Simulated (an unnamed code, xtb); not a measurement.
PBE-D3(BJ) against CCSD(T) for CHCl, multiplicity 1. Each level is taken at its own relaxed geometries (xtb for GFN2-xTB; the unnamed code for the rest; where no basis is named, def2-TZVP; correlated levels with the program's default frozen cores; DFT functionals carry a dispersion term only where D3 is named; B3LYP without a tag has the VWN-RPA local term).

The structure compared is the lowest at CCSD(T) among those that both levels reach and that pass the checks made (modes over 15 cm⁻¹, clear bonding, no singlet with degenerate open orbitals and, where defined, T1 under 0.022 for singlets or 0.03 for open shells and <S²> within 0.1 of the pure value). Its geometry at CCSD(T):

```xyz
3

C      0.4695     0.0000     0.2986
H     -0.4277     0.0000     0.9564
Cl    -0.2176     0.0000    -1.2550
```
Charge 0, spin multiplicity 1.

```tsv
quantity	GFN2-xTB	B3LYP/6-31G*	PBE-D3(BJ)	PBE0-D3(BJ)	CCSD(T)	PBE-D3(BJ) − CCSD(T)
mean Cl–C bond (Å)	1.639	1.728	1.700	1.682	1.699	+0.002
mean C–H bond (Å)	1.111	1.118	1.124	1.112	1.113	+0.012
highest mode (cm⁻¹)	2756	2887	2793	2924	2909	-116
harmonic zero-point energy (kcal/mol)	6.90	7.05	6.84	7.14	7.08	-0.24
```

The ab initio and DFT runs are restricted. Only some starts were tried; other isomers or loose complexes may lie lower. Modes are matched by rank, not by symmetry. 

CCSD(T) is a level with limits of its own, so these are differences from it and not errors. Differences are taken before rounding.
The multiplicity was held at 1; other spin states were not compared, and one may lie lower.
CCSD(T): The log notes that the restricted HF determinant, a minimum among restricted ones, is lowered by spin polarisation, as is common in HF with low-lying triplets, stretched bonds or diradicals.
Bonds are judged by distance (1.2 times the sum of covalent radii, 1.32 for bridging hydrogen, 1.5 where pieces are held stiffly; atoms across a flat four-ring of two O, N, S or halogen bridges, and doubly bridged s-block atoms, are not joined).
